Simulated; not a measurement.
Cost and result up the ladder for cis-Co(NH3)2(tfac)2 (C10H14CoF6N2O4) (37 atoms). Total charge 0; quartet. Geometry: r2SCAN-D4/def2-SVP.

```
atom   x (Å)   y (Å)   z (Å)
  C1  -0.656   1.097  -1.583
  C2  -1.220   2.491  -1.676
  C3  -1.389   0.030  -2.172
  C4  -0.982  -1.303  -2.128
  C5  -1.804  -2.349  -2.888
  C6   1.353   1.117   2.126
  C7   2.226   2.138   2.813
  C8  -0.050   1.165   2.342
  C9  -0.953   0.259   1.778
 C10  -2.449   0.463   2.045
Co11   0.999  -0.799  -0.077
 F12  -1.070  -2.881  -3.882
 F13  -2.927  -1.859  -3.436
 F14  -2.156  -3.353  -2.069
 F15  -3.051   0.882   0.912
 F16  -2.708   1.379   2.994
 F17  -3.035  -0.681   2.413
 N18   2.888  -0.650  -1.084
 N19   1.313  -2.775   0.716
 O20   0.432   0.961  -0.954
 O21   0.027  -1.806  -1.549
 O22   1.942   0.284   1.379
 O23  -0.719  -0.723   1.019
 H24   3.487  -0.153  -0.421
 H25   2.735  -0.018  -1.872
 H26   3.402  -1.456  -1.439
 H27   2.223  -3.196   0.907
 H28   0.830  -3.361   0.030
 H29   0.767  -2.830   1.578
 H30  -0.404   3.227  -1.662
 H31  -1.842   2.661  -0.779
 H32  -1.858   2.636  -2.559
 H33  -2.308   0.268  -2.709
 H34   2.573   2.867   2.059
 H35   3.123   1.643   3.217
 H36   1.706   2.684   3.612
 H37  -0.445   1.940   3.000
```

The program on 2 threads of AMD EPYC 7R13 on a shared host and a share (18 GiB) of an NVIDIA H100 80GB HBM3. Times are rough, and most runs start from the orbitals of an earlier one. r2SCAN0-D4/def2-TZVP serves as the yardstick here, not as an exact answer. Differences are given only for rows in sets of like size (and for xTB, whose basis is part of the method), since another set adds its own error. Binding counts from free atoms at the same level (C triplet, Co quartet, F doublet, N quartet, O triplet, H doublet; other spins of the atoms weren't run), without zero-point energy or a counterpoise term.

Correlated methods freeze 27 core orbitals; core or outer-core shells of Co are correlated, in sets that lack core-valence functions. The rows differ in basis, and correlated rows in double-zeta sets carry the largest basis error. Single mean-field runs in def2-SVP, def2-TZVP are fitted with def2-universal-jkfit. No other spin state of charge 0 was run. Another isomer (quartet) lies 0.03 eV lower at PBE0-D4/def2-TZVP; other spin states weren't run for this one.

Run but left out: HF/STO-3G (⟨S²⟩ 4.95, where a pure state has 3.75).

Correlated methods converge slowly with the basis, most of all in double-zeta sets.

| level | functions | binding energy per atom (eV) | difference from r2SCAN0-D4/def2-TZVP (eV) |
| --- | --- | --- | --- |
| r2SCAN0-D4/def2-TZVP | 811 | 4.34 | 0.00 |
| PBE0-D4/def2-SVP | 409 | 4.55 | – |
| PBE0-D4/def2-TZVP | 811 | 4.45 | 0.11 |
| MP2/def2-SVP | 409 | 4.36 | – |
| PBE-D4/def2-SVP | 409 | 4.72 | – |
| r2SCAN-D4/def2-TZVP | 811 | 4.46 | 0.12 |
| PBE-D4/def2-TZVP (with forces) | 811 | 4.60 | 0.26 |

Estimate how long each takes.

PBE-D4/def2-SVP 6.5 s; PBE0-D4/def2-SVP 7.5 s; MP2/def2-SVP 7.5 s; PBE-D4/def2-TZVP (with forces) 10 s; r2SCAN-D4/def2-TZVP 12 s; PBE0-D4/def2-TZVP 14 s; r2SCAN0-D4/def2-TZVP 19 s. On shared hardware such times vary by a factor of up to 3.
